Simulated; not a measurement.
A set of 12 reactions (redistribution), with CCSD(T)/CBS values in kJ/mol:

```json
{"reaction": "`[Cl][GeH2][SeH]` + `[OH][Ga]([OH])[Cl]` → `[OH][Ga]([OH])[SeH]` + `[Cl][GeH2][Cl]`", "ΔE": "-5.0"}
{"reaction": "`OC([SiH3])[AsH2]` + `C[O][AlH2]` → `CO[AsH2]` + `O[CH]([AlH2])[SiH3]`", "ΔE": "149.0"}
{"reaction": "`[Cl][GeH2][SeH]` + `C[B](F)[GeH3]` → `[CH3][GeH2][SeH]` + `F[B](Cl)[GeH3]`", "ΔE": "-12.0"}
{"reaction": "`N[SiH2]B(F)F` + `CO[SiH](C)N` → `COB(F)F` + `C[SiH](N)[SiH2]N`", "ΔE": "-34.7"}
{"reaction": "`[NH2][Y]([OH])[OH]` + `C[SiH](N)[SiH2]O` → `[NH2][Y]([NH2])[OH]` + `C[SiH](O)[SiH2]O`", "ΔE": "35.6"}
{"reaction": "`[SiH3]N[SiH2]Br` + `[F][GeH2][SiH2]Cl` → `[SiH3]N[SiH2][SiH2]Cl` + `[F][GeH2][Br]`", "ΔE": "36.6"}
{"reaction": "`C[BH][GeH2][F]` + `O[Si](Cl)(Cl)Cl` → `C[BH][GeH2][Cl]` + `O[Si](F)(Cl)Cl`", "ΔE": "-77.9"}
{"reaction": "`C[SiH2][SiH]1C=N1` + `F[Si](F)(F)Br` → `Br[SiH]1C=N1` + `C[SiH2][Si](F)(F)F`", "ΔE": "5.4"}
{"reaction": "`C[Se][SiH3]` + `O[SiH2][SiH](S)Cl` → `O[SiH2][Se][SiH3]` + `C[SiH](S)Cl`", "ΔE": "-139.2"}
{"reaction": "`[OH][GeH]([F])[SiH3]` + `N[CH2][GeH2][OH]` → `N[CH2][GeH]([OH])[F]` + `[OH][GeH2][SiH3]`", "ΔE": "-2.8"}
{"reaction": "`O=C=[N][GeH3]` + `NB(Cl)O[SiH3]` → `NB(Cl)[O][GeH3]` + `O=C=N[SiH3]`", "ΔE": "19.4"}
{"reaction": "`O[SiH](O)S` + `BN(C=C)[SiH2][SiH3]` → `C=C[Si](O)(O)S` + `BN[SiH2][SiH3]`", "ΔE": "-53.1"}
```

Calculated with an electronic-structure code (gas phase, PBE0-D4/def2-TZVP geometries, no zero-point term in ΔE). CCSD(T)/CBS adds triple-zeta CCSD(T) − MP2 to the extrapolated MP2 energy (def2 sets, frozen cores). DFT in def2-TZVPP. B3LYP here is the variant with VWN-RPA as its local correlation; programs differ in this. def2 core potentials past Kr. For As, Br, Ga, Ge, Se, Y outer-core shells are correlated without core-valence functions, which leaves a few kJ/mol of doubt a bond. Scalar relativity is left out up to krypton. One conformer a species, not always the lowest.

(1) Give the mean, mean absolute and largest difference (level minus CCSD(T)/CBS, kJ/mol) for: PBE-D4, B3LYP-D4, ωB97X-V, ωB97M-V, B2PLYP, PBE, SCS-MP2/def2-TZVPP, CCSD/def2-TZVPP, CCSD(T)/def2-TZVPP, HF/def2-QZVPP, SCS-MP2/def2-QZVPP, HF/CBS(def2), MP2/CBS(def2), CCSD/CBS(def2). (Estimate.)

The largest T1 diagnostic in the set is 0.016, for `O=C=N[SiH3]` (customary mark 0.02).

CCSD(T)/CBS is a level of theory with its own doubt, and the functionals carry their triple-zeta basis error, so these figures describe this set and don't rank the functionals.

Results:

(1) The calculation gave: 
```csv
level,mean,mean absolute,largest
PBE-D4,-0.1,6.5,16.6
B3LYP-D4,0.2,3.9,10.5
ωB97X-V,-0.3,3.5,-8.8
ωB97M-V,-0.8,2.4,-8.0
B2PLYP,0.1,1.6,4.1
PBE,-0.3,5.6,16.5
SCS-MP2/def2-TZVPP,0.3,1.1,2.1
CCSD/def2-TZVPP,-0.6,1.8,-3.5
CCSD(T)/def2-TZVPP,-0.4,1.7,-4.5
HF/def2-QZVPP,-0.9,5.3,15.9
SCS-MP2/def2-QZVPP,0.6,1.2,3.3
HF/CBS(def2),-0.8,5.3,16.0
MP2/CBS(def2),0.4,2.7,-10.3
CCSD/CBS(def2),-0.1,1.3,2.7
```

Wall-clock times of runs on species here (5 to 16 atoms): PBE-D4/def2-TZVPP single point (47 runs), 0.85 to 13 s each on 2 to 4 threads, plus one NVIDIA H100 GPU for 4 of the runs; B3LYP-D4/def2-TZVPP single point (47 runs), 1.1 to 14 s each on 2 to 4 threads, plus one NVIDIA H100 GPU for 4 of the runs; B97M-V/def2-TZVPP single point (36 runs), 3 to 22 s each on 2 to 4 threads, plus one NVIDIA H100 GPU for one of the runs; MP2/def2-QZVPP single point (45 runs), 3.2 to 62 s each on 2 to 4 threads, plus one NVIDIA H100 GPU for 5 of the runs; PBE0-D4/def2-TZVP relaxation (46 runs), 7 s to 1.8 min each on 2 to 4 threads, plus one NVIDIA H100 GPU for 5 of the runs; PBE0-D4/def2-TZVP vibrational analysis (36 runs), 27 s to 4.8 min each on 2 to 4 threads, plus one NVIDIA H100 GPU for 2 of the runs. They ran on various AMD EPYC, Arm Neoverse and Intel Xeon processors (where recorded). Some hosts and some GPUs were shared, and the program was a development build.
